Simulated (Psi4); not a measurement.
C$_{3}$H$_{5}$ (SMILES [CH-]1CC1), charge -1, singlet, at a GFN2-xTB geometry (a gas-phase anion, which may not be bound at this level).

Input for Psi4:
```
memory 2 GB

molecule {
-1 1
  C    -0.01075075    0.96016996    0.09341244
  C     0.75577748   -0.34450835    0.02662440
  C    -0.74825136   -0.36088374    0.02184688
  H    -0.01259673    1.43179750   -0.94199642
  H     1.25539163   -0.74361368   -0.87634220
  H     1.26166067   -0.70938769    0.92963389
  H    -1.25179611   -0.73675342    0.92164993
  H    -1.23331166   -0.77070990   -0.88424753
}

set basis aug-cc-pvdz

energy('b3lyp')
print_variables()
```

Predict the number of basis functions from B3LYP/aug-cc-pVDZ run with Psi4.

114

Predict the nuclear repulsion energy from B3LYP/aug-cc-pVDZ.

68.4062 Eh

What is the computed total energy (B3LYP/aug-cc-pVDZ)?

-117.2378 Eh

A gas-phase anion may not be bound at this level; its values then depend on the basis.
